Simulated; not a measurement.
A set of 12 reactions (ligand exchange), with CCSD(T)/CBS values in kJ/mol:

| reaction | ΔE |
| --- | --- |
| `C[CH2][Zn][Cl]` + CH₃OH → `C[O][Zn][Cl]` + `CC` | -46.0 |
| `CO[SiH2][SeH]` + `O[SiH](O)F` → `CO[SiH2]O[SiH](O)F` + H₂Se | -67.6 |
| `C[SiH2][AsH2]` + CH₃SH → `CS[AsH2]` + `C[SiH3]` | 15.1 |
| `BCB` + `CC[SeH]` → `B[Se]CC` + `BC` | -84.8 |
| `B[O][AlH][CH3]` + `O[SiH3]` → `[CH3][AlH][O][SiH3]` + `BO` | -24.4 |
| `C[O][AlH][SiH2]S` + HBr → `C[O][AlH][Br]` + `[SiH3]S` | -164.7 |
| `[GeH3][Al]1[CH2][SiH2]1` + `CNBF` → `C[N]([GeH3])BF` + `[CH2]1[AlH][SiH2]1` | 38.8 |
| `C[CH]([SiH3])[GeH3]` + `[OH][GeH2][F]` → `[F][GeH2][O][GeH3]` + `CC[SiH3]` | -40.8 |
| `SC[O][SnH3]` + H–F → `[F][SnH3]` + `OCS` | -11.6 |
| `BC(O)(F)Cl` + `CC(N)=O` → `BNC(C)=O` + `OC(F)Cl` | -147.6 |
| `PSC=[Se]` + `OCS` → `OCSP` + `SC=[Se]` | -11.3 |
| `F[CH2][SnH2][SH]` + PH₃ → `[PH2][SnH2][SH]` + `CF` | -73.5 |

Gas-phase electronic energies from the program, PBE0-D4/def2-TZVP geometries. CBS: MP2 limit from def2 TZ/QZ plus the TZ coupled-cluster correction, frozen cores. This one scheme is used for every species. DFT in def2-TZVPP. Elements past krypton have def2 core potentials. For As, Br, Ge, Se, Sn outer-core shells are correlated without core-valence functions, which leaves a few kJ/mol of doubt a bond. Scalar relativity is left out up to krypton. Each species was taken in one conformer, which may not be the lowest. Close contacts that the SMILES don't draw, and that count in the energies: O···B 1.81 Å in `BC(O)(F)Cl`.

Give the mean, mean absolute and largest difference (level minus CCSD(T)/CBS, kJ/mol) for: PBE-D4, PBE0-D4, ωB97M-V, B2PLYP, PBE, PBE0, HF/def2-TZVPP, MP2/def2-TZVPP, CCSD/def2-TZVPP, CCSD(T)/def2-TZVPP, HF/def2-QZVPP, SCS-MP2/def2-QZVPP, HF/CBS(def2), CCSD/CBS(def2). (Best estimate.)

Computed: 
```csv
level,mean,mean absolute,largest
PBE-D4,5.9,7.9,22.2
PBE0-D4,3.5,5.5,13.2
ωB97M-V,-0.3,4.1,-10.4
B2PLYP,-2.7,3.8,-12.5
PBE,5.6,8.6,20.5
PBE0,3.2,6.5,17.0
HF/def2-TZVPP,-12.3,14.7,-32.4
MP2/def2-TZVPP,-1.1,3.0,-8.7
CCSD/def2-TZVPP,-1.8,3.2,-6.8
CCSD(T)/def2-TZVPP,-0.5,2.0,4.3
HF/def2-QZVPP,-13.4,16.0,-33.5
SCS-MP2/def2-QZVPP,-3.6,4.2,-10.2
HF/CBS(def2),-13.5,16.2,-33.8
CCSD/CBS(def2),-1.2,2.1,-5.0
```

The largest T1 diagnostic in the set is 0.017, for `SC=[Se]` (customary mark 0.02).

CCSD(T)/CBS is a level of theory with its own doubt, and the functionals carry their triple-zeta basis error, so these figures describe this set and don't rank the functionals.

Wall-clock times of runs on species here (2 to 14 atoms): PBE-D4/def2-TZVPP single point (47 runs), 0.2 to 6 s each on 2 to 4 threads, plus one NVIDIA H100 GPU for 2 of the runs; wB97M-V/def2-TZVPP single point (47 runs), 0.55 to 22 s each on 2 to 4 threads, plus one NVIDIA H100 GPU for 2 of the runs; PBE0-D4/def2-TZVP relaxation (47 runs), 0.76 s to 2.6 min each on 2 to 4 threads, plus one NVIDIA H100 GPU for 2 of the runs; PBE0-D4/def2-TZVP vibrational analysis (40 runs), 1.2 s to 4.5 min each on 2 to 4 threads. They ran on various AMD EPYC, Arm Neoverse and Intel Xeon processors (where recorded). Some hosts and some GPUs were shared, and the program was a development build.
